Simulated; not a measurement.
Reactions of BrClH2InN, SMILES `[NH2][In]([Cl])[Br]`.

Program: an electronic-structure code. Geometries: PBE0-D4/def2-TZVP. ΔE: electronic, gas phase. CBS: MP2 limit from def2 TZ/QZ plus the TZ coupled-cluster correction, frozen cores. This one scheme is used for every species. DFT in def2-TZVPP. def2 core potentials past Kr. For Br, In, Mo outer-core shells are correlated without core-valence functions, which leaves a few kJ/mol of doubt a bond. Scalar relativity is left out up to krypton. One conformer a species, not always the lowest.

```tsv
reaction	PBE-D4 (kcal/mol)	CCSD(T)/CBS(def2) (kcal/mol)
`[NH2][In]([Cl])[Br]` + H₂O → `[NH2][In]([OH])[Br]` + HCl	19.8	20.8
`[NH2][In]([Cl])[Br]` + `[O]=[Mo]([OH])([OH])=[S]` → `[NH2][In]([OH])[Br]` + `[O]=[Mo]([OH])(=[S])[Cl]`	10.6	9.2
`[NH2][In]([Cl])[Br]` + H₂ → `[NH2][InH][Br]` + HCl	20.4	21.6
`[NH2][In]([Cl])[Br]` + dimethylamine → `C[N](C)[In]([NH2])[Cl]` + HBr	30.0	29.3
`[NH2][In]([Cl])[Br]` + CH₄ → `[CH3][In]([Cl])[Br]` + NH₃	3.6	4.5
```

Largest T1 diagnostic: 0.025, for `[O]=[Mo]([OH])([OH])=[S]`, so its coupled-cluster energy is less sure.

Wall-clock times of runs on species here: PBE0-D4/def2-TZVP vibrational analysis (13 runs), 0.15 s to 3.6 min each. They ran on 2 to 4 threads of various AMD EPYC and Arm Neoverse processors (where recorded), plus one NVIDIA H100 GPU for one of the runs. Some shared hosts and GPUs; development build.
